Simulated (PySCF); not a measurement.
**Vertical excitation energies**

Species: C2H12Si3.
SMILES: `[SiH3]CC([SiH3])[SiH3]`

Computed, not measured: PySCF 2.14.0, density-fitted response routines, TDDFT PBE0/def2-SVPD, vertical, gas phase, core orbitals frozen in the response. The structure is a single GFN2-xTB conformer in the gas phase; no vibrational or solvent corrections. Torsions of this conformer, `[SiH3:1][CH2:2][CH:3]([SiH3:4])[SiH3:5]`: Si1–C2–C3–Si4 72°.

Task: What does the calculation give for the low-lying excited states?

Result: 

```json
{"state": "S1", "E (eV)": "6.76", "E (kJ/mol)": "652", "λ (nm)": "183.5", "f": "0.0093", "|μ| (D)": "0.60", "main configurations (H = HOMO, L = LUMO)": "H→L (99%)"}
{"state": "S2", "E (eV)": "7.31", "E (kJ/mol)": "705", "λ (nm)": "169.7", "f": "0.023", "|μ| (D)": "0.92", "main configurations (H = HOMO, L = LUMO)": "H→L+1 (75%), H→L+2 (20%)"}
{"state": "S3", "E (eV)": "7.40", "E (kJ/mol)": "714", "λ (nm)": "167.6", "f": "0.062", "|μ| (D)": "1.48", "main configurations (H = HOMO, L = LUMO)": "H→L+2 (72%), H→L+1 (18%)"}
{"state": "S4", "E (eV)": "7.66", "E (kJ/mol)": "739", "λ (nm)": "161.9", "f": "0.011", "|μ| (D)": "0.61", "main configurations (H = HOMO, L = LUMO)": "H-1→L (95%)"}
{"state": "S5", "E (eV)": "7.71", "E (kJ/mol)": "744", "λ (nm)": "160.8", "f": "0.126", "|μ| (D)": "2.07", "main configurations (H = HOMO, L = LUMO)": "H→L+3 (49%), H→L+5 (30%)"}
{"state": "S6", "E (eV)": "7.74", "E (kJ/mol)": "747", "λ (nm)": "160.1", "f": "0.027", "|μ| (D)": "0.95", "main configurations (H = HOMO, L = LUMO)": "H→L+5 (60%), H→L+3 (21%), H→L+4 (11%)"}
```

Triplets, Tamm–Dancoff:

| state | E (eV) | λ (nm) | main configurations (H = HOMO, L = LUMO) |
| --- | --- | --- | --- |
| T1 | 6.42 | 193.2 | H→L (92%) |
| T2 | 6.96 | 178.1 | H→L+1 (57%), H→L+2 (34%) |

The lowest singlet lies at 6.76 eV (183 nm, vacuum ultraviolet) and is weak; its leading configuration is HOMO→LUMO (99%). The strongest level in the table is S5 at 7.71 eV (161 nm, f = 0.126). Löwdin shares by element: HOMO carbon 44%, silicon 26% or more (atoms not listed hold the other 30%); LUMO silicon 42%, carbon 8% or more (atoms not listed hold the other 50%). Weighted by f, the mean energy of these states is 7.57 eV. Of the 6 states listed, 5 reach f = 0.01 and none stays under 0.0005. The oscillator strengths of these states sum to 0.258; summed over the whole spectrum of an exact calculation they would give the number of electrons, 66 (Thomas–Reiche–Kuhn). Singlets were solved by full linear response, triplets in the Tamm–Dancoff approximation.

Cost: a run of the TDDFT PBE0/def2-SVPD calculation behind this (17 atoms in its input) took 27 s on one thread of Arm Neoverse V1, with a peak memory of 0.86 GiB. The host was shared, so the time is rough.
